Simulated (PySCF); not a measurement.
Structure problem from calculated spectra and properties.

Elements present: C, H and O. Monoisotopic mass: 96.0575 u.

- NMR, other nuclei: isotropic shieldings of nuclei other than C and H, by class: 309 (1 O) ppm [GIAO PBE0/pcSseg-1]
- Rotational structure: rotational constants A, B, C: 9.245, 1.231, 1.113 GHz [GFN2-xTB]
- Polarisability: 82.3 au [PBE0/def2-SVPD]
- Triplet: lowest triplet excitation (Tamm–Dancoff): 2.82 eV [TDA PBE0/def2-SVPD]
- 1H NMR: chemical shifts (computed TMS as zero) by class: 7.02 (1 H), 5.95 (1 H), 5.84 (1 H), 5.17 (2 H), 1.08 (2 H), 0.71 (1 H) ppm [GIAO PBE0/pcSseg-1]
- 13C NMR: chemical shifts (computed TMS as zero) by class: 130.9 (1 C), 130.6 (1 C), 125.9 (1 C), 114.6 (1 C), 62.6 (1 C), 7.9 (1 C) ppm [GIAO PBE0/pcSseg-1]

The electronic properties come from PySCF, for the isolated species, density fitting. Levels stand in brackets. NMR shifts are as computed; neighbouring signals can stand in another order in a measured spectrum. The structure is a single GFN2-xTB conformer in the gas phase; no vibrational or solvent corrections. NMR classes are plain means over equivalent atoms (diastereotopic ones count apart unless rotation or inversion swaps them), as if these changed places fast.

**Question.** Which formula fits the mass and the elements?

**Answer.** C6H8O (calculated 96.0575). No other formula that holds each of these elements comes within 0.0003 u with a fitting electron parity and a possible valence count.

**Question.** What is the compound? Reason from the data.

**Answer.** Numbering: `[CH2:1]=[CH:2][C:3]1=[C:4]([CH2:5][OH:6])[CH2:7]1`. Its formula, C6H8O, gives 3 degrees of unsaturation: 1 ring and 2 π bonds in the structure found. 6 carbons fall into 6 classes; from least to most shielded: terminal =CH2 carbon [C1] (130.9 ppm), alkene CH carbon [C2] (130.6 ppm), fully substituted alkene carbon [C4] (125.9 ppm), fully substituted alkene carbon [C3] (114.6 ppm), carbinol carbon (C–OH) [C5] (62.6 ppm), allylic carbon [C7] (7.9 ppm). Hydrogen classes from least to most shielded: 1 H on an alkene CH carbon, C2 (7.02 ppm), 1 H on a terminal =CH2 carbon, C1 (5.95 ppm), 1 H on a terminal =CH2 carbon, C1 (5.84 ppm), 2 H on a carbinol carbon (C–OH), C5 (5.17 ppm), 2 H on an allylic carbon, C7 (1.08 ppm), 1 H on an alcohol oxygen, O6 (0.71 ppm). The other shieldings belong to: 309 ppm, alcohol oxygen [O6]. The optimised geometry has point group C1 and is an asymmetric top. Structure: `C=CC1=C(CO)C1`. Computed isomers that give other values at the same levels: `C=C=C=C(C)CO` (13C chemical shifts (computed TMS as zero) by class: 182.8 (1 C), 174.1 (1 C), 133.2 (1 C), 96.8 (1 C), 72.3 (1 C), 23.3 (1 C) ppm); `CCc1ccoc1` (13C chemical shifts (computed TMS as zero) by class: 147.7 (1 C), 143.4 (1 C), 135.7 (1 C), 118.0 (1 C), 23.1 (1 C), 21.8 (1 C) ppm); `OCC1C=CC=C1` (13C chemical shifts (computed TMS as zero) by class: 146.0 (2 C), 141.7 (2 C), 65.6 (1 C), 62.5 (1 C) ppm). The assignments are read from this structure; whether some other isomer fits the data as well wasn't checked.

Shape of the structure used: `[CH2:1]=[CH:2][C:3]1=[C:4]([CH2:5][OH:6])[CH2:7]1`: C1–C2–C3–C4 -179°, C3–C4–C5–O6 -156°, H–O6–C5–C4 -44°.

Wall-clock times with 15 atoms in the input: PBE0/pcSseg-1 NMR shielding (4 runs), 16 to 33 s each; TDDFT PBE0/def2-SVPD, 42 s. They ran on one thread of Arm Neoverse N1 (where recorded). This isn't a like-for-like benchmark. Some hosts were shared with other jobs, which can slow a run.
